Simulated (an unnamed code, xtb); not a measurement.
PBE against B3LYP (VWN5) for C2H6Cl2Si (SMILES C[Si@H](Cl)CCl), multiplicity 1. Each level is taken at its own relaxed geometries (xtb for GFN2-xTB; the unnamed code for the rest; where no basis is named, def2-TZVP; DFT functionals carry a dispersion term only where D3 is named).

The structure compared is the lowest at B3LYP (VWN5) among those that both levels reach and that pass the checks made (modes over 15 cm⁻¹, clear bonding, no singlet with degenerate open orbitals and, where defined, T1 under 0.022 for singlets or 0.03 for open shells and <S²> within 0.1 of the pure value). Its geometry at B3LYP (VWN5):

```xyz
11

C     -1.4666    -0.6171     0.1634
Si     0.1560     0.1239     0.6943
Cl    -0.1900     1.9397     1.6549
C      1.2844     0.5142    -0.7654
Cl     1.7095    -1.0341    -1.6099
H     -2.0970    -0.8162     1.0322
H     -1.2970    -1.5595    -0.3620
H     -2.0082     0.0575    -0.5027
H      0.8806    -0.7440     1.6444
H      0.8093     1.1620    -1.5004
H      2.2191     0.9735    -0.4489
```
Charge 0, spin multiplicity 1.

```tsv
quantity	GFN2-xTB	PBE	B3LYP (VWN5)	PBE − B3LYP (VWN5)
C[Si@H](Cl)CCl (C1) above C[Si@H](Cl)CCl (C1) [another conformation, Cl–C–Si–Cl torsions 70° against 177°] (kcal/mol)	0.6	1.1	1.1	-0.1
C[Si@H](Cl)CCl (C1) above C[Si@H](Cl)CCl (C1) [another conformation, C–Si–C–Cl torsions 174° against 63°] (kcal/mol)	0.6	1.6	1.6	0.0
mean Cl–C bond (Å)	1.787	1.808	1.814	-0.006
mean Cl–Si bond (Å)	2.024	2.084	2.083	+0.001
mean C–H bond (Å)	1.087	1.099	1.091	+0.008
mean C–Si bond (Å)	1.906	1.878	1.873	+0.005
mean Si–H bond (Å)	1.461	1.491	1.477	+0.014
highest mode (cm⁻¹)	3051	3072	3135	-63
harmonic zero-point energy (kcal/mol)	46.43	46.20	47.47	-1.28
```

Energy differences are electronic, without zero-point terms. The ab initio and DFT runs are restricted. Only some starts were tried; other isomers or loose complexes may lie lower. Modes are matched by rank, not by symmetry. 

B3LYP (VWN5) is itself an approximate functional, so these are differences between two approximations. Differences are taken before rounding.
Bonds are judged by distance (1.2 times the sum of covalent radii, 1.32 for bridging hydrogen, 1.5 where pieces are held stiffly; atoms across a flat four-ring of two O, N, S or halogen bridges, and doubly bridged s-block atoms, are not joined).
